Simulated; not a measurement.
Reactions of `N[CH](F)[AlH][OH]`.

Gas-phase electronic energies from the program, PBE0-D4/def2-TZVP geometries. CBS: MP2 limit from def2 TZ/QZ plus the TZ coupled-cluster correction, frozen cores. This one scheme is used for every species, atoms too. DFT in def2-TZVPP. Open shells (•) are unrestricted, without spin–orbit coupling. Spin–orbit coupling would lower the free atoms: a little for Al, C, F, O. Elements past krypton have def2 core potentials. Bonds to Te are less sure, by a few kJ/mol each and by 10 to 20 or more in all where they break to atoms, as the def2 sets lack core-valence functions. Each species was taken in one conformer, which may not be the lowest. Close contacts that the SMILES don't draw, and that count in the energies: F···Al 2.04 Å in `[OH][AlH][S]BF`.

```json
{"reaction": "`N[CH](F)[AlH][OH]` → `[CH]F` + `[NH2][AlH][OH]`", "PBE-D4 (eV)": "2.89", "B2PLYP (eV)": "2.55", "PBE0-D4 (eV)": "2.88", "CCSD(T)/CBS(def2) (eV)": "2.52"}
{"reaction": "`N[CH](F)[AlH][OH]` + H₂S → `NC(F)S` + `[OH][AlH2]`", "PBE-D4 (eV)": "0.31", "B2PLYP (eV)": "0.32", "PBE0-D4 (eV)": "0.28", "CCSD(T)/CBS(def2) (eV)": "0.31"}
{"reaction": "`N[CH](F)[AlH][OH]` + H₂O → `[OH][AlH][OH]` + `NCF`", "PBE-D4 (eV)": "-1.61", "B2PLYP (eV)": "-1.83", "PBE0-D4 (eV)": "-1.69", "CCSD(T)/CBS(def2) (eV)": "-1.75"}
{"reaction": "`N[CH](F)[AlH][OH]` + `FBS` → `[OH][AlH][S]BF` + `NCF`", "PBE-D4 (eV)": "-1.51", "B2PLYP (eV)": "-1.57", "PBE0-D4 (eV)": "-1.61", "CCSD(T)/CBS(def2) (eV)": "-1.67"}
{"reaction": "`N[CH](F)[AlH][OH]` + `N[SiH3]` → `[OH][AlH][NH][SiH3]` + `NCF`", "PBE-D4 (eV)": "-1.26", "B2PLYP (eV)": "-1.40", "PBE0-D4 (eV)": "-1.34", "CCSD(T)/CBS(def2) (eV)": "-1.41"}
{"reaction": "`N[CH](F)[AlH][OH]` + H₂Te → `NC(F)[TeH]` + `[OH][AlH2]`", "PBE-D4 (eV)": "0.29", "B2PLYP (eV)": "0.33", "PBE0-D4 (eV)": "0.31", "CCSD(T)/CBS(def2) (eV)": "0.29"}
{"reaction": "`N[CH](F)[AlH][OH]` + `BC` → `C[BH][AlH][OH]` + `NCF`", "PBE-D4 (eV)": "0.02", "B2PLYP (eV)": "0.06", "PBE0-D4 (eV)": "-0.02", "CCSD(T)/CBS(def2) (eV)": "0.03"}
{"reaction": "`N[CH](F)[AlH][OH]` → Al• + C• + F• + 5 H• + N• + O•", "PBE-D4 (eV)": "37.47", "B2PLYP (eV)": "36.23", "PBE0-D4 (eV)": "36.41", "CCSD(T)/CBS(def2) (eV)": "36.70"}
{"reaction": "`N[CH](F)[AlH][OH]` + H₂ → `[OH][AlH2]` + `NCF`", "PBE-D4 (eV)": "-0.40", "B2PLYP (eV)": "-0.54", "PBE0-D4 (eV)": "-0.50", "CCSD(T)/CBS(def2) (eV)": "-0.50"}
{"reaction": "`N[CH](F)[AlH][OH]` + H₂ → `[OH][AlH][CH2]F` + NH₃", "PBE-D4 (eV)": "-0.47", "B2PLYP (eV)": "-0.60", "PBE0-D4 (eV)": "-0.56", "CCSD(T)/CBS(def2) (eV)": "-0.61"}
```

Largest T1 diagnostic: 0.018, for Al•.

Wall times of runs on species here (2 to 10 atoms): PBE0-D4/def2-TZVPP single point (20 runs), 0.05 to 4.5 s each; PBE-D4/def2-TZVPP single point (20 runs), 0.1 to 3.8 s each; CCSD(T)/def2-TZVPP single point (20 runs), 0.1 s to 2.4 min each; PBE0-D4/def2-TZVP relaxation (20 runs), 0.15 to 96 s each; PBE0-D4/def2-TZVP vibrational analysis (19 runs), 0.15 s to 2.9 min each. They ran on 2 to 4 threads of various AMD EPYC, Arm Neoverse and Intel Xeon processors (where recorded). Some hosts were shared, so the times are rough. The program was a development build.
